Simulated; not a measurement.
System: CH$_{8}$ClNSi$_{2}$ (charge 0, singlet). 
Geometry from a B3LYP-D3(BJ)/def2-TZVP optimisation:
```
N
H 1 1.0121
Si 1 1.7175 2 113.86
Si 1 1.7354 2 115.04 3 167.18
H 3 1.4760 1 107.47 2 -24.70
H 4 1.4779 1 107.34 2 -178.44
H 4 1.4823 6 109.61 1 120.16
H 4 1.4825 6 109.26 7 117.87
C 3 1.8566 5 113.03 1 124.16
H 9 1.0905 3 111.19 5 176.61
H 9 1.0911 10 107.94 3 120.83
H 9 1.0919 10 108.47 11 117.56
Cl 3 2.0880 5 105.68 1 -119.20
```
Charge 0, spin multiplicity 1.

Dipole moments at this geometry, in debye (magnitudes).

| level | program | dipole (D) |
|---|---|---|
| SVWN5/def2-TZVPD | unnamed code | 1.93 |
| PBE/def2-TZVPD | unnamed code | 1.90 |
| B97M-V/def2-TZVPD | unnamed code | 1.86 |
| B3LYP/def2-TZVPD | unnamed code | 1.94 |
| PBE0/def2-TZVPD | unnamed code | 1.95 |
| BHLYP/def2-TZVPD | unnamed code | 1.99 |
| r2SCANh/def2-TZVPD | unnamed code | ___ |
| HSE06/def2-TZVPD | unnamed code | 1.95 |
| CAM-B3LYP/def2-TZVPD | unnamed code | 1.97 |
| LC-wPBE/def2-TZVPD | unnamed code | 1.99 |
| wB97M-V/def2-TZVPD | unnamed code | 1.92 |
| wB97X-V/def2-TZVPD | unnamed code | 1.97 |
| CCSD(T)/aug-cc-pV(D+d)Z | unnamed code | ___ |

Fill in the missing entries.


- r2SCANh/def2-TZVPD, dipole (D): 1.93
- CCSD(T)/aug-cc-pV(D+d)Z, dipole (D): 1.92
